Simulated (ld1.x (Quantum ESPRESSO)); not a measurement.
# Before and after: TM potential for astatine

* Element: At (Z = 85)
* Generator: ld1.x (Quantum ESPRESSO) 7.5
* Type: norm-conserving Troullier–Martins (Kleinman–Bylander form)
* Functional: LDA (PZ)
* Relativity: scalar-relativistic
* Frozen core: [Xe] 4f14 5d10
* Valence charge: 7
* Reference configuration: 6s2 6p3 (charge +2)
* Partial waves: 6s (bound): rc 1.45 bohr; 6p (bound): rc 2.15 bohr; 6d channel at 0.4 Ry: rc 2.00 bohr
* Local potential: all-electron potential smoothed inside 1.70 bohr (lloc = -2)
* Core correction: none

Change: local potential all-electron potential smoothed inside 1.02 bohr (lloc = -2).

Cutoffs: the cutoffs (Ry, on a coarse ladder) from which the occupation-weighted sum of valence levels, in a spherical-Bessel basis at the reference potential, stays within 10 and 1 mRy of its value at 400 Ry; they do not see the model core or the augmentation charge, which bear on the density cutoff. Errors are all-electron minus pseudo energies relative to the spin-unpolarised reference configuration.

Task: What does the change do?

Result: The potential gets softer (60 Ry and 140 Ry → 60 Ry and 120 Ry); a bound ghost appears in d, p, s, which as a rule spoils a file; of the 9 tests that both files solve, the error grows in 0 and shrinks in 7 by more than 15 % and 0.3 meV (median size 68.6 → 45.0 meV); the range in which the s phases agree widens (upper end -1.4 → 1.0); the range in which the p phases agree widens (upper end 0.7 → 2.8). In the separable form a ghost depends on how the local part lies against the semilocal potential of the channel, so the choice of the local part can create or remove one.

```tsv
quantity	base	changed
cutoff, loose	60 Ry	60 Ry
cutoff, tight	140 Ry	120 Ry
loose cutoff by channel (10 mRy a level)	s 50 Ry, p 12 Ry	s 40 Ry, p 21 Ry
bound ghosts	none	s, p, d
error for 6s2 6p5, meV [ΔE -29.65 eV]	+69	+45
error for 6s2 6p4, meV [ΔE -18.96 eV]	+28	+20
error for 6s2 6p2, meV [ΔE 27.95 eV]	+16	+4.6
error for 6s1 6p5, meV [ΔE -5.32 eV]	+31	+29
error for 6s2 6p1, meV [ΔE 65.48 eV]	+122	+72
error for 6s2 6p4.5, meV [ΔE -25.29 eV]	+48	+33
error for 6s1 6p6, meV [ΔE -16.67 eV]	+69	+58
error for 6s2 6p3 (spin-polarised), meV [ΔE -1.36 eV]	+359	+355
error for 6s2 6p5 (spin-polarised), meV [ΔE -29.76 eV]	+91	+67
s: phases at 2.34 bohr within 0.05 rad from the reference energy up to (Ry; the scan ends near 5)	-1.4	1.0
p: phases at 2.34 bohr within 0.05 rad from the reference energy up to (Ry; the scan ends near 5)	0.7	2.8
d: phases at 2.34 bohr within 0.05 rad from the reference energy up to (Ry; the scan ends near 5)	1.1	to the end of the scan
```

 A true bound ghost makes a file unfit for plane-wave use even where its test errors are small: the radial tests pick states by their node count and pass the ghost by.

Two timed runs behind this took 2 s of wall time each, on one thread (processor not recorded).
